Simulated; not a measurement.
Sm I, 62 electrons, occupied as [Kr] 4d10 4f6 5p6 6s2 5d2 (not the ground configuration). All-electron calculation, Dirac Kohn-Sham, PBE, spin-unpolarised, spherical densities, finite nucleus; open shells fill j = l - 1/2 first; Fermi nuclear charge, rms radius 5.0819 fm. Program: a radial shooting solver on a logarithmic mesh with Libxc functionals.

X-ray form factor f0, the Fourier transform of the density (f0(0) = 62):

| sin(theta)/lambda (1/angstrom) | f0 (electrons) |
|---|---|
| 0.05 | 60.538 |
| 0.1 | 57.245 |
| 0.15 | 53.632 |
| 0.2 | 50.204 |
| 0.25 | 46.982 |
| 0.3 | 43.963 |
| 0.4 | 38.618 |
| 0.5 | 34.138 |
| 0.6 | 30.326 |
| 0.8 | 24.297 |
| 1 | 20.188 |
| 1.25 | 16.988 |
| 1.5 | 14.787 |
| 2 | 11.059 |

Time and hardware: the run behind this took 0.14 s of wall time on one thread (processor not recorded).
